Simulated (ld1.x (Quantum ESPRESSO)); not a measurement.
**Wu–Cohen PAW dataset for cadmium, non-relativistic all-electron reference.**

* Element: Cd (Z = 48)
* Generator: ld1.x (Quantum ESPRESSO) 7.5
* Type: PAW
* Functional: Wu–Cohen
* Relativity: non-relativistic
* Frozen core: [Kr]
* Valence charge: 12
* Reference configuration: 4d10 5s2 5p0
* Partial waves: 5s (bound): rcut 2.25, rcutus 2.65 bohr; 5s channel at 0.65 Ry: rcut 2.25, rcutus 2.65 bohr; 5p (bound, empty): rcut 2.35, rcutus 2.75 bohr; 5p channel at 0.75 Ry: rcut 2.35, rcutus 2.75 bohr; 4d (bound): rcut 1.05, rcutus 1.20 bohr; 4d channel at 1.85 Ry: rcut 1.05, rcutus 1.20 bohr
* Local potential: all-electron potential smoothed inside 2.45 bohr (lloc = -1)
* Core correction: Bessel-smoothed model core, default radius (core density twice the valence density)
* Augmentation charge: PSQ, inside the norm-conserving radii

Results:

```
Cutoffs needed                            : 80 Ry and 140 Ry (the cutoffs (Ry, on a coarse ladder) from which the occupation-weighted sum of valence levels, in a spherical-Bessel basis at the reference potential, stays within 10 and 1 mRy of its value at 400 Ry)
Ghost test                                : no extra level below or beside the all-electron valence levels (s, p, d, f tested) (spherical-Bessel basis up to 400 Ry, 20 bohr box)
Largest excitation error                  : -654 meV (all-electron minus pseudo) for 4d8 5s0 5p0, out of 7 test configurations
Lowest eigenvalue of the overlap operator : 0.36 (s channel)
Density cutoff estimated by the generator : 373 Ry
```

Generation and tests took about 2.7 s on one core of a shared server CPU.
